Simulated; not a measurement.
Species: Hs+. Configuration: [Rn] 5f14 6d5 7s2. Calculated with a radial shooting solver on a logarithmic mesh with Libxc functionals: scalar-relativistic Kohn-Sham, r2SCAN, spin-polarised, spherical densities, finite nucleus; open shells are filled with parallel spins first (spin-orbit coupling, left out, can overturn this in heavy ions); meta-GGA in the generalised Kohn-Sham scheme; Fermi nuclear charge, rms radius 5.97 fm (estimated from 0.836 A^(1/3) + 0.57 fm).

Unscreened Slater integrals over Kohn-Sham orbitals (hartree). They are taken over the spin-up orbitals.

integral      value
F0(6d,6d)   0.47062
F2(6d,6d)   0.24930
F4(6d,6d)   0.16605
F0(6d,7s)   0.39511
G2(6d,7s)   0.14475
F0(6d,5f)   0.59169
F2(6d,5f)   0.17213
F4(6d,5f)  0.085266
G1(6d,5f)  0.064591
G3(6d,5f)  0.055495
G5(6d,5f)  0.043987
F0(6d,6p)   0.54645
F2(6d,6p)   0.26305
G1(6d,6p)   0.29201
G3(6d,6p)   0.18321
F0(7s,7s)   0.35529
F0(7s,5f)   0.45314
G3(7s,5f)  0.021772
F0(7s,6p)   0.42989
G1(7s,6p)  0.051388
F0(5f,5f)    1.1258
F2(5f,5f)   0.56961
F4(5f,5f)   0.37767
F6(5f,5f)   0.27978
F0(5f,6p)   0.80938
F2(5f,6p)   0.32957
G2(5f,6p)   0.17104
G4(5f,6p)   0.13329
F0(6p,6p)   0.69156
F2(6p,6p)   0.37864

Derived for the open shells (J is the average intra-shell exchange parameter used in DFT+U). 6d: Racah B = F2/49 - 5 F4/441 = 0.003205 hartree, C = 35 F4/441 = 0.01318 hartree, C/B = 4.11, F4/F2 = 0.666, J = (F2 + F4)/14 = 0.02967 hartree.

Time and hardware: the calculation behind this took 0.45 s of wall time on one thread (processor not recorded).
